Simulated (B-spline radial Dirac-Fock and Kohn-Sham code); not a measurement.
# Muonic X-ray lines of ²³⁰Th

Nucleus: ²³⁰Th, Fermi distribution (skin thickness 2.3 fm), rms radius 5.767 fm (measured, Angeli and Marinova 2013).

Input file task.json (cfg lists n, l and occupation; rrms is the nuclear radius in fm):

```json
{"items": [{
  "Z": 90,
  "q": 0,
  "cfg": [[1, 0, 2], [2, 0, 2], [2, 1, 6], [3, 0, 2], [3, 1, 6], [3, 2, 10], [4, 0, 2], [4, 1, 6], [4, 2, 10], [4, 3, 14], [5, 0, 2], [5, 1, 6], [5, 2, 10], [6, 0, 2], [6, 1, 6], [6, 2, 2], [7, 0, 2]],
  "A": 230,
  "rrms": 5.767,
  "do": "muonic",
  "nuclei": [[230, 230.033132, 5.767, "measured", "fermi"]]
}]}
```

Command: `python xray2_run.py task.json out`

Level of theory: the Dirac equation of a negative muon with reduced mass in the field of a spherical finite nucleus, with the Uehling potential to all orders; nuclear polarisation, deformation, hyperfine structure, self-energy, higher-order vacuum polarisation, relativistic recoil and electron screening are left out; a B-spline atomic structure program. For strongly deformed nuclei the low levels mix with nuclear rotations, which this model lacks.

```csv
transition,energy (keV),"point nucleus, no QED (keV)"
2p3/2 → 1s1/2,6358,20110
2p1/2 → 1s1/2,6138,19260
3p3/2 → 1s1/2,9353,23340
3d5/2 → 2p3/2,2920,3295
3d3/2 → 2p1/2,3079,4078
4f7/2 → 3d5/2,1132,1129
4f5/2 → 3d3/2,1180,1181
5g9/2 → 4f7/2,520.9,518.2
6h11/2 → 5g9/2,281.5,280.4
```

The 2p fine-structure splitting is 220.4 keV, and 2s lies 1533 keV above 2p1/2.

Values without a named source are computed, but for edge energies of neutral atoms, which are taken from tables.
